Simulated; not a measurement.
# Nudged elastic band run: AlClH4O3

Input:

```yaml
crystal:
  periodic: [false, false, false]
  atoms:
    - { symbol: Al, position_ang: [-0.056615, -0.049108, 0.282794] }
    - { symbol: Cl, position_ang: [-0.350826, -0.987198, 2.196056] }
    - { symbol: O, position_ang: [1.532207, 0.066505, -0.342088] }
    - { symbol: H, position_ang: [1.866233, -0.491203, -1.026585] }
    - { symbol: O, position_ang: [-1.349086, -0.219887, -0.805371] }
    - { symbol: H, position_ang: [-2.175588, -0.612774, -0.573844] }
    - { symbol: O, position_ang: [0.06795, 1.808399, 0.918557] }
    - { symbol: H, position_ang: [0.922757, 2.127868, 0.633202] }
    - { symbol: H, position_ang: [-0.015132, 1.940099, 1.858882] }
basis:
  gaussian: { orbitals: "6-31G*" }
hamiltonian:
  xc: hf
neb:
  order_check: false
  images: 5
  f_tol: 0.05
  max_iterations: 60
  final_atoms:
    - { symbol: Al, position_ang: [0.24874714, 0.19452688, -0.32756565] }
    - { symbol: Cl, position_ang: [-1.26735711, 1.32476142, 3.8260869] }
    - { symbol: O, position_ang: [1.53332394, 0.21652775, -1.41891902] }
    - { symbol: H, position_ang: [1.59220027, -0.19126171, -2.26703958] }
    - { symbol: O, position_ang: [-1.22685439, -0.57380281, -0.5500327] }
    - { symbol: H, position_ang: [-1.53380869, -1.08997791, -1.27590919] }
    - { symbol: O, position_ang: [0.466618, 1.03241853, 1.13541418] }
    - { symbol: H, position_ang: [1.27749765, 1.4908694, 1.3038517] }
    - { symbol: H, position_ang: [-0.64846682, 1.17863945, 2.71571636] }
  initial_path:
    images:
      - { positions_ang: [[-0.056615, -0.049108, 0.282794], [-0.350826, -0.987198, 2.196056], [1.532207, 0.066505, -0.342088], [1.866233, -0.491203, -1.026585], [-1.349086, -0.219887, -0.805371], [-2.175588, -0.612774, -0.573844], [0.06795, 1.808399, 0.918557], [0.922757, 2.127868, 0.633202], [-0.015132, 1.940099, 1.858882]] }
      - { positions_ang: [[-0.03522147, -0.0300967, 0.18526496], [-0.24998719, -0.6747115, 2.32035637], [1.54413093, 0.05335318, -0.51672084], [1.86787184, -0.63456865, -1.02958967], [-1.40415671, -0.13706259, -0.84782649], [-2.12652739, -0.68261873, -0.63399702], [0.07415568, 1.86040832, 0.84300019], [0.77020034, 2.07584234, 0.96486878], [0.00143396, 1.75215533, 1.85624672]] }
      - { positions_ang: [[-0.01382795, -0.0110854, 0.08773592], [-0.14914838, -0.36222499, 2.44465675], [1.55605486, 0.04020135, -0.69135368], [1.86951069, -0.7779343, -1.03259435], [-1.45922741, -0.05423818, -0.89028199], [-2.07746677, -0.75246345, -0.69415003], [0.08036136, 1.91241763, 0.76744338], [0.61764369, 2.02381668, 1.29653556], [0.01799992, 1.56421165, 1.85361145]] }
      - { positions_ang: [[0.00756558, 0.0079259, -0.00979312], [-0.04830957, -0.04973849, 2.56895712], [1.56797879, 0.02704953, -0.86598652], [1.87114953, -0.92129995, -1.03559902], [-1.51429812, 0.02858624, -0.93273748], [-2.02840616, -0.82230818, -0.75430305], [0.08656704, 1.96442695, 0.69188657], [0.46508703, 1.97179102, 1.62820233], [0.03456588, 1.37626798, 1.85097617]] }
      - { positions_ang: [[0.08795943, 0.07012623, -0.1157173], [-0.45465875, 0.40842815, 2.98800038], [1.55642718, 0.09020893, -1.05029735], [1.77816644, -0.67795387, -1.44607921], [-1.41848354, -0.17221011, -0.80516922], [-1.86354034, -0.91153142, -0.92817176], [0.21325069, 1.65375748, 0.83972911], [0.73589057, 1.81148381, 1.52008546], [-0.19311169, 1.3103918, 2.1392229]] }
      - { positions_ang: [[0.16835329, 0.13232655, -0.22164147], [-0.86100793, 0.86659479, 3.40704364], [1.54487556, 0.15336834, -1.23460819], [1.68518336, -0.43460779, -1.85655939], [-1.32266896, -0.37300646, -0.67760096], [-1.69867451, -1.00075466, -1.10204048], [0.33993435, 1.34308801, 0.98757164], [1.00669411, 1.65117661, 1.41196858], [-0.42078926, 1.24451562, 2.42746963]] }
      - { positions_ang: [[0.24874714, 0.19452688, -0.32756565], [-1.26735711, 1.32476142, 3.8260869], [1.53332394, 0.21652775, -1.41891902], [1.59220027, -0.19126171, -2.26703958], [-1.22685439, -0.57380281, -0.5500327], [-1.53380869, -1.08997791, -1.27590919], [0.466618, 1.03241853, 1.13541418], [1.27749765, 1.4908694, 1.3038517], [-0.64846682, 1.17863945, 2.71571636]] }
```

Command:

```bash
$ dft run input.yaml --threads 1 --pin off --max-ram 2048MiB --backend cpu --events-out ev --progress --plain --runs-dir out
```

Output, in part (warnings, iteration lines, the closing report on the highest movable image, with atoms numbered from 0):

```
NEB end point (image 0): max|allowed force component| = 6.199e-3 eV/Å (the criterion of neb.relax_end_points is 1.000e-2)
NEB end point (image 6): max|allowed force component| = 1.134e-2 eV/Å (the criterion of neb.relax_end_points is 1.000e-2)
NEB iter   1: max|band force component| = 2.488e1 eV/Å  barrier→ = 6.5067 eV  barrier← = 5.0955 eV  Δτ_max = 0.2000 Å  (247 SCF iters)
NEB iter   2: max|band force component| = 3.722e0 eV/Å  barrier→ = 4.5859 eV  barrier← = 3.1747 eV  Δτ_max = 0.2000 Å  (160 SCF iters)
NEB iter   3: max|band force component| = 3.250e0 eV/Å  barrier→ = 3.3341 eV  barrier← = 1.9229 eV  Δτ_max = 0.1954 Å  (161 SCF iters)
NEB iter   4: max|band force component| = 2.223e0 eV/Å  barrier→ = 2.4060 eV  barrier← = 0.9948 eV  Δτ_max = 0.1988 Å  (157 SCF iters)
NEB iter   5: max|band force component| = 1.098e0 eV/Å  barrier→ = 2.0425 eV  barrier← = 0.6313 eV  Δτ_max = 0.1992 Å  (159 SCF iters)
NEB iter   6: max|band force component| = 9.887e-1 eV/Å  barrier→ = 1.8329 eV  barrier← = 0.4218 eV  Δτ_max = 0.1274 Å  (159 SCF iters)
NEB iter   7: max|band force component| = 8.414e-1 eV/Å  barrier→ = 1.7335 eV  barrier← = 0.3223 eV  Δτ_max = 0.1961 Å  (159 SCF iters)
NEB iter   8: max|band force component| = 6.657e-1 eV/Å  barrier→ = 1.7804 eV  barrier← = 0.3692 eV  Δτ_max = 0.0792 Å  (162 SCF iters)
NEB iter   9: max|band force component| = 6.763e-1 eV/Å  barrier→ = 1.7707 eV  barrier← = 0.3596 eV  CI = image 2  Δτ_max = 0.2000 Å  (165 SCF iters)
NEB iter  10: max|band force component| = 7.912e-1 eV/Å  barrier→ = 2.0061 eV  barrier← = 0.5950 eV  CI = image 2  Δτ_max = 0.1973 Å  (155 SCF iters)
NEB iter  11: max|band force component| = 4.653e-1 eV/Å  barrier→ = 1.9872 eV  barrier← = 0.5760 eV  CI = image 2  Δτ_max = 0.1918 Å  (158 SCF iters)
NEB iter  12: max|band force component| = 3.781e0 eV/Å  barrier→ = 2.1884 eV  barrier← = 0.7773 eV  CI = image 4  Δτ_max = 0.0991 Å  (166 SCF iters)
NEB iter  13: max|band force component| = 1.679e0 eV/Å  barrier→ = 1.8898 eV  barrier← = 0.4787 eV  CI = image 2  Δτ_max = 0.1982 Å  (162 SCF iters)
NEB iter  14: max|band force component| = 3.538e-1 eV/Å  barrier→ = 1.8715 eV  barrier← = 0.4603 eV  CI = image 2  Δτ_max = 0.1045 Å  (161 SCF iters)
NEB iter  15: max|band force component| = 3.270e-1 eV/Å  barrier→ = 1.8109 eV  barrier← = 0.3997 eV  CI = image 2  Δτ_max = 0.1997 Å  (160 SCF iters)
NEB iter  16: max|band force component| = 5.080e-1 eV/Å  barrier→ = 1.7965 eV  barrier← = 0.3853 eV  CI = image 2  Δτ_max = 0.1011 Å  (159 SCF iters)
NEB iter  17: max|band force component| = 1.681e-1 eV/Å  barrier→ = 1.7702 eV  barrier← = 0.3590 eV  CI = image 2  Δτ_max = 0.1303 Å  (161 SCF iters)
NEB iter  18: max|band force component| = 1.579e-1 eV/Å  barrier→ = 1.7613 eV  barrier← = 0.3501 eV  CI = image 2  Δτ_max = 0.1882 Å  (161 SCF iters)
NEB iter  19: max|band force component| = 2.647e-1 eV/Å  barrier→ = 1.7574 eV  barrier← = 0.3463 eV  CI = image 2  Δτ_max = 0.0996 Å  (154 SCF iters)
NEB iter  20: max|band force component| = 1.797e-1 eV/Å  barrier→ = 1.7547 eV  barrier← = 0.3436 eV  CI = image 2  Δτ_max = 0.1005 Å  (154 SCF iters)
NEB iter  21: max|band force component| = 1.905e-1 eV/Å  barrier→ = 1.7531 eV  barrier← = 0.3420 eV  CI = image 2  Δτ_max = 0.0497 Å  (155 SCF iters)
NEB iter  22: max|band force component| = 2.097e-1 eV/Å  barrier→ = 1.7522 eV  barrier← = 0.3410 eV  CI = image 2  Δτ_max = 0.0248 Å  (157 SCF iters)
NEB iter  23: max|band force component| = 1.213e-1 eV/Å  barrier→ = 1.7516 eV  barrier← = 0.3404 eV  CI = image 2  Δτ_max = 0.0247 Å  (156 SCF iters)
NEB iter  24: max|band force component| = 7.890e-2 eV/Å  barrier→ = 1.7513 eV  barrier← = 0.3402 eV  CI = image 2  Δτ_max = 0.0247 Å  (159 SCF iters)
NEB iter  25: max|band force component| = 6.540e-2 eV/Å  barrier→ = 1.7512 eV  barrier← = 0.3400 eV  CI = image 2  Δτ_max = 0.0249 Å  (136 SCF iters)
NEB iter  26: max|band force component| = 1.090e-1 eV/Å  barrier→ = 1.7511 eV  barrier← = 0.3400 eV  CI = image 2  Δτ_max = 0.0250 Å  (143 SCF iters)
NEB iter  27: max|band force component| = 1.116e-1 eV/Å  barrier→ = 1.7511 eV  barrier← = 0.3399 eV  CI = image 2  Δτ_max = 0.0124 Å  (141 SCF iters)
NEB iter  28: max|band force component| = 1.033e-1 eV/Å  barrier→ = 1.7511 eV  barrier← = 0.3399 eV  CI = image 2  Δτ_max = 0.0249 Å  (150 SCF iters)
NEB iter  29: max|band force component| = 1.232e-1 eV/Å  barrier→ = 1.7511 eV  barrier← = 0.3399 eV  CI = image 2  Δτ_max = 0.0250 Å  (150 SCF iters)
NEB iter  30: max|band force component| = 1.148e-1 eV/Å  barrier→ = 1.7511 eV  barrier← = 0.3399 eV  CI = image 2  Δτ_max = 0.0248 Å  (133 SCF iters)
NEB iter  31: max|band force component| = 1.209e-1 eV/Å  barrier→ = 1.7511 eV  barrier← = 0.3399 eV  CI = image 2  Δτ_max = 0.0249 Å  (134 SCF iters)
NEB iter  32: max|band force component| = 1.350e-1 eV/Å  barrier→ = 1.7511 eV  barrier← = 0.3399 eV  CI = image 2  Δτ_max = 0.0445 Å  (127 SCF iters)
NEB iter  33: max|band force component| = 1.463e-1 eV/Å  barrier→ = 1.7511 eV  barrier← = 0.3399 eV  CI = image 2  Δτ_max = 0.0984 Å  (115 SCF iters)
NEB iter  34: max|band force component| = 1.205e-1 eV/Å  barrier→ = 1.7511 eV  barrier← = 0.3399 eV  CI = image 2  Δτ_max = 0.0978 Å  (121 SCF iters)
NEB iter  35: max|band force component| = 1.641e-1 eV/Å  barrier→ = 1.7511 eV  barrier← = 0.3399 eV  CI = image 2  Δτ_max = 0.0499 Å  (135 SCF iters)
NEB iter  36: max|band force component| = 1.432e-1 eV/Å  barrier→ = 1.7511 eV  barrier← = 0.3399 eV  CI = image 2  Δτ_max = 0.0496 Å  (128 SCF iters)
NEB iter  37: max|band force component| = 1.320e-1 eV/Å  barrier→ = 1.7511 eV  barrier← = 0.3399 eV  CI = image 2  Δτ_max = 0.0496 Å  (129 SCF iters)
NEB iter  38: max|band force component| = 8.532e-2 eV/Å  barrier→ = 1.7511 eV  barrier← = 0.3399 eV  CI = image 2  Δτ_max = 0.0497 Å  (129 SCF iters)
NEB iter  39: max|band force component| = 1.734e-1 eV/Å  barrier→ = 1.7511 eV  barrier← = 0.3399 eV  CI = image 2  Δτ_max = 0.0249 Å  (127 SCF iters)
NEB iter  40: max|band force component| = 4.189e-2 eV/Å  barrier→ = 1.7511 eV  barrier← = 0.3399 eV  CI = image 2  Δτ_max = 0.0000 Å  (306 SCF iters)
Total energy: -25264.33588759 eV, -928.4472190868 hartree
Atom 0 at     0.067848     0.257294    -0.021271 Å, force     0.000132     0.000035     0.000010 eV/Å
Atom 1 at    -0.226539    -0.367373     2.452638 Å, force    -0.000007    -0.000063     0.000024 eV/Å
Atom 2 at     1.638254    -0.079325    -0.538649 Å, force    -0.000317    -0.000115    -0.000068 eV/Å
Atom 3 at     1.866861    -0.796675    -1.108502 Å, force     0.000213     0.000058     0.000056 eV/Å
Atom 4 at    -1.282603    -0.339878    -0.831411 Å, force    -0.000032     0.000020    -0.000065 eV/Å
Atom 5 at    -2.181174    -0.287662    -0.548847 Å, force     0.000010     0.000010     0.000059 eV/Å
Atom 6 at    -0.018686     1.787652     0.884095 Å, force     0.000006     0.000012    -0.000050 eV/Å
Atom 7 at     0.689640     2.418142     0.831390 Å, force    -0.000010     0.000009     0.000003 eV/Å
Atom 8 at    -0.111701     0.990526     2.022158 Å, force     0.000004     0.000033     0.000031 eV/Å
Dipole moment:     0.004589     0.296879    -0.085380 e Å
```

It converged. The profile has 2 maxima (images 2, 4) with wells between them (image 3): this band takes more than one step, which may be the mechanism or a detour left from its start path. A structure lower than the last end lies on the path between it and the top, so the climb from that side starts below the end, which may itself be a saddle point or a shallow side well. Neighbouring images differ by up to 1.5 eV, so the band resolves the path poorly. A vibrational analysis at the climbing image gives one clearly imaginary mode, 1155i cm⁻¹: a first-order saddle point. The orbitals stay closed-shell, which can raise the energy where a bond breaks towards radicals; this wasn't checked here.

Final band (atoms are numbered from 1 in the order of the input):

```
image  path coordinate (Å)  energy (eV)  Al1–Cl2 (Å)  O7–H9 (Å)  Cl2–H9 (Å)
    0                 0.00         0.00         2.15       0.95        2.97
    1                 0.77         0.22         2.21       0.96        2.27
    2                 1.55         1.75         2.57       1.39        1.43
    3                 2.77         1.40         3.64       1.99        1.28
    4                 3.98         1.47         3.84       2.02        1.28
    5                 5.21         1.43         4.35       1.94        1.28
    6                 6.43         1.41         4.56       1.94        1.28
```

Time of the run: 4.7 min on 1 thread of Arm Neoverse V2, with other jobs on the host, peak memory 0.17 GiB.
